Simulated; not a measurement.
Born–Oppenheimer molecular dynamics of CH6BOSi (10 atoms, charge 1, multiplicity 1). It starts at the highest image of a converged band, a first-order saddle point between two minima.

Computed with RKS r2SCAN-D4/6-31G.

| Quantity | Value |
| --- | --- |
| ensemble | NVE (velocity Verlet) |
| time step | 0.5 fs |
| steps asked | 200 |
| starting velocities drawn for | 100 K |
| seed | 8112 |

First frame:

```xyz
10
Properties=species:S:1:pos:R:3
C -0.823 1.615 -0.948
O -0.507 0.396 -1.067
B 0.381 -0.639 -0.584
Si 0.201 -1.352 1.207
H -1.647 1.977 -1.558
H -0.273 2.264 -0.262
H 1.224 -0.971 -1.348
H 1.158 -2.400 1.635
H -0.845 -0.831 2.128
H 1.131 -0.059 0.796
```

**Question.** What does the run give?

**Answer.** The run went to its last step.

* steps done: 200
* time covered: 100 fs
* mean temperature over the second half: 175 K
* spread of the potential energy over the second half: 4.3 meV per atom
* mean potential energy of the second half above the start: -7.7 meV per atom

The conserved energy stayed within 0.042 meV per atom of its start (net change 0.026 meV per atom), so the integration is sound. The system heated up, since it started high on the potential surface and ran downhill. A run of 0.1 ps of so small a system gives no equilibrium averages. The orbitals stay closed-shell, which can raise the energy where a bond breaks towards radicals; this wasn't checked here. Limits of this set-up: no polarisation functions, the dipole of an ion depends on the origin.

**Question.** What happens to the structure?

**Answer.** The step under study would form B3–H10 and break Si4–H10. These pairs go: B3–H10 1.67 → 1.19 Å, Si4–H10 1.64 → 2.80 Å. In the last frame they stand as after the step (other bonds may differ from the relaxed reactants and products). It ends as one piece, CH6BOSi (total charge +1). Pairs count as bonded within 1.25 times the sum of covalent radii (0.12 Å more for H–H). This is one draw of velocities; another would differ in detail.

**Question.** How do temperature and energy run in time?

**Answer.** 
```tsv
time (fs)	T (K)	potential energy less start (eV)	conserved less start (meV/atom)
0.0	100	0.000	0.00
8.0	37	0.065	0.04
16.0	63	0.039	0.02
24.0	93	0.007	0.03
32.0	146	-0.047	0.02
40.0	118	-0.018	0.03
48.0	96	0.004	0.03
56.0	134	-0.035	0.02
64.0	148	-0.049	0.03
72.0	147	-0.048	0.03
80.0	214	-0.118	0.01
88.0	194	-0.097	0.03
96.0	235	-0.139	0.02
```

Run time: 11 min on 1 thread of Arm Neoverse V2, with other jobs on the host, peak memory 0.12 GiB.
